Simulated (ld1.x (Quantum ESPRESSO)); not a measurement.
## PBEsol ultrasoft dataset for chromium (Cr), scalar-relativistic all-electron reference.

```
Element                 : Cr (Z = 24)
Generator               : ld1.x (Quantum ESPRESSO) 7.5
Type                    : ultrasoft
Functional              : PBEsol
Relativity              : scalar-relativistic
Frozen core             : [Ar]
Valence charge          : 6
Reference configuration : 3d3 4s0 4p0 (charge +3)
Partial waves           : 4s (bound, empty): rcut 1.60, rcutus 2.00 bohr; 4s channel at -1.8 Ry: rcut 1.60, rcutus 2.00 bohr; 4p (bound, empty): rcut 1.35, rcutus 1.80 bohr; 4p channel at -0.8 Ry: rcut 1.35, rcutus 1.80 bohr; 3d (bound): rcut 1.50, rcutus 2.00 bohr; 3d channel at -0.1 Ry: rcut 1.50, rcutus 2.00 bohr
Local potential         : all-electron potential smoothed inside 1.35 bohr (lloc = -1)
Core correction         : none
Augmentation charge     : PSQ, radius 1.45 bohr
```

All-electron outer shells of the reference configuration (PBEsol, scalar-relativistic, ld1.x):

| shell | level (eV) | outermost node (bohr) | outermost maximum (bohr) |
| --- | --- | --- | --- |
| 3p | -83.60 | 0.33 | 0.79 |
| 3d | -39.08 | – | 0.80 |
| 4s | -28.70 | 1.08 | 2.19 |
| 4p | -22.38 | 1.16 | 2.48 |

Q: Does the generator finish with these settings?

A: Yes, a potential is produced.

Q: Estimate the cutoffs (Ry, on a coarse ladder) from which the occupation-weighted sum of valence levels, in a spherical-Bessel basis at the reference potential, stays within 10 and 1 mRy of its value at 400 Ry.

A: 25 Ry and 40 Ry.

Q: What does a ghost test show?

A: Ghost states, extra bound levels that the all-electron valence spectrum of the same l lacks: s at -105.6 eV, p at -81.1 eV. A true bound ghost makes a file unfit for plane-wave use.

Q: Is the overlap operator S = 1 + Σ q|β⟩⟨β| positive definite (Bessel basis up to 400 Ry)?

A: Yes: its lowest eigenvalue is 0.59 (s channel).

Its largest configuration-test error is -112 meV (3d5 4s0 4p0). 5 of 7 tests not solved or not reliable. Not counted: 3d4 4s1 4p0 (solver errors, printed error -3.6 eV); 3d5 4s1 4p0 (solver errors, printed error -3.0 eV); 3d5 4s0 4p1 (solver errors, printed error -2.1 eV); 2 more.

The calculation behind this took 2 s (wall time) on one thread (processor not recorded).
